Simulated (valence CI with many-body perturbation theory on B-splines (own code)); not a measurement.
Hyperfine factors and g values of Ra⁶⁴⁺

Computed by configuration interaction combined with many-body perturbation theory (CI+MBPT): six valence electrons over a frozen Dirac-Fock core [Ar], radial functions for each j: 7 s, 7 p, 8 d, 6 f, 4 g, 1 h, with the one-electron correlation potential Σ1 (screened to all orders), the two-electron term Σ2, the three-electron term Σ3, Breit, model QED; selected single and double excitations, second order for the rest, scaled by the run's own slope (own B-spline code, finite nucleus).

The last digits are not significant, and no measured levels were compared; by estimate large intervals hold to a few tenths of a per cent, small ones and those within an open d or f shell to about a per cent. Core correlation moves these levels by up to 21000 cm⁻¹, and in measured spectra 5 to 20 % of such shifts remained as error; rates that hang on mixing are uncertain with them. Among the levels kept, up to 880 cm⁻¹ of a level comes from second order outside the variational space, and about a tenth of that is noise between levels of different J, which matters for small intervals. The list stops below the first excitations out of the core. Only levels of the ground parity were solved; by the run's estimate the other parity begins above the list, which can be wrong where configurations are misplaced.

A/g_I is the dipole constant over the nuclear g factor μ/I (μ in nuclear magnetons, uniformly magnetised nucleus), B/Q the quadrupole constant per barn. Both hold the static response of the core; the bare values leave it out. Large factors of s and p1/2 electrons are usually good to 5 to 10 %; those of open d and f shells near neutrality can be off by tens of per cent, and small factors of p3/2, d and f electrons come from cancelling terms and can be off by a factor of two or in sign, in half-filled shells by more. B is blank for J = 1/2, where it vanishes, and for nearly pure S terms. Energies count from the lowest level. Levels with J = 0 are left out.

Levels are named by their leading jj configuration (3d3/2^4 stands for four electrons in 3d with j = 3/2), which in mixed levels can hold well under half, so a name can repeat and another be missing. Letters in brackets count levels of one name in rising energy.

| Level | E (cm⁻¹) | g | A/g_I (MHz) | A/g_I bare | B/Q (MHz/b) | B/Q bare |
| --- | --- | --- | --- | --- | --- | --- |
| (3d3/2^4 3d5/2^2) J=4 | 0 | 1.209 | 70400 | 71900 | 123000 | 124000 |
| (3d3/2^4 3d5/2^2) J=2 | 84815 | 1.225 | 69300 | 71000 | -79800 | -80000 |
| (3d3/2^3 3d5/2^3) J=3 [a] | 1223400 | 1.303 | 44100 | 46200 | -377 | -574 |
| (3d3/2^3 3d5/2^3) J=4 [a] | 1225500 | 1.178 | 73200 | 74600 | 113000 | 113000 |
| (3d3/2^3 3d5/2^3) J=1 [a] | 1276100 | 1.216 | 76400 | 78100 | -45600 | -45600 |
| (3d3/2^3 3d5/2^3) J=6 | 1295700 | 1.089 | 102000 | 103000 | -132000 | -133000 |
| (3d3/2^3 3d5/2^3) J=5 | 1300200 | 1.121 | 90300 | 91300 | 66300 | 66700 |
| (3d3/2^3 3d5/2^3) J=2 [a] | 1379800 | 0.996 | 123000 | 123000 | -90400 | -90600 |
| (3d3/2^3 3d5/2^3) J=3 [b] | 1394100 | 1.063 | 108000 | 109000 | 9540 | 9230 |
| (3d3/2^3 3d5/2^3) J=4 [b] | 1537600 | 1.045 | 113000 | 114000 | -114000 | -115000 |
| (3d3/2^3 3d5/2^3) J=1 [b] | 1552900 | 1.265 | 37800 | 39500 | 92100 | 92400 |
| (3d3/2^3 3d5/2^3) J=2 [b] | 1557600 | 1.109 | 94000 | 95000 | 178000 | 179000 |
| (3d3/2^3 3d5/2^3) J=3 [c] | 1558600 | 1.050 | 112000 | 113000 | -148000 | -148000 |
| (3d3/2^2 3d5/2^4) J=2 | 2496100 | 1.411 | 8950 | 11500 | -41300 | -41500 |
| (3d3/2^2 3d5/2^4) J=4 | 2545800 | 1.097 | 95200 | 96200 | 34900 | 35400 |
| (3d3/2^2 3d5/2^4) J=3 | 2578300 | 1.196 | 67300 | 68700 | -41300 | -41400 |
| (3d3/2^2 3d5/2^4) J=5 | 2585900 | 1.079 | 104000 | 105000 | -91000 | -91300 |
| (3d3/2^2 3d5/2^4) J=6 | 2611800 | 1.043 | 113000 | 113000 | -126000 | -126000 |

Cost: the calculation behind this took 3.1 min (wall time) on one thread of Intel Xeon at 2.3 GHz. The host was shared, so the time is rough.
